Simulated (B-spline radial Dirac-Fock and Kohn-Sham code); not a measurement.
**2p1/2 emission of Md⁴⁺**

System: mendelevium as Md⁴⁺ in the configuration [Rn] 5f11.

The run's input, task.json:

```json
{"items": [{
  "Z": 101,
  "q": 4,
  "cfg": [[1, 0, 2], [2, 0, 2], [2, 1, 6], [3, 0, 2], [3, 1, 6], [3, 2, 10], [4, 0, 2], [4, 1, 6], [4, 2, 10], [4, 3, 14], [5, 0, 2], [5, 1, 6], [5, 2, 10], [5, 3, 11], [6, 0, 2], [6, 1, 6]],
  "A": 258,
  "rrms": 5.8921,
  "do": ["binding", "quiet", "decay"],
  "holes": ["K", "L1", "L2", "L3", "M1", "M2", "M3", "M4", "M5", "N1", "N2", "N3", "N4", "N5", "N6", "N7"]
}]}
```

Command: `python xray_run.py task.json out`

These are calculated numbers from a radial atomic solver; the model is a relativistic independent-particle model: LDA orbitals of the hole state, radiative multipoles to third order, Auger rates from the Coulomb interaction with a continuum orbital, Dirac-Fock energies.

| line | multipole | energy (eV) | width (meV) | share (%) |
| --- | --- | --- | --- | --- |
| L2-M1 | E1 | 19990.7 | 145 | 2.14 |
| L2-M3 | E2 | 21874.7 | 8.76 | 0.130 |
| L2-M4 | E1 | 22545.7 | 5030 | 74.5 |
| L2-N1 | E1 | 25407.3 | 41.0 | 0.607 |
| L2-N3 | E2 | 26008.8 | 2.84 | 0.0420 |
| L2-N4 | E1 | 26327.6 | 1220 | 18.1 |
| L2-N6 | E2 | – | 9.67 | 0.143 |
| L2-O1 | E1 | 26962.6 | 11.6 | 0.171 |
| L2-O4 | E1 | 27279.0 | 275 | 4.07 |
| L2-P1 | E1 | 27377.3 | 2.48 | 0.0367 |

The listed lines hold 99.9 % of the radiative rate. A dash stands for an energy that rests on an unreliable hole state. The radiative width is 6.75 eV in the length form and 6.94 eV in the velocity form; the two differ because the transition energies are not eigenvalue differences of the potential that gave the orbitals.
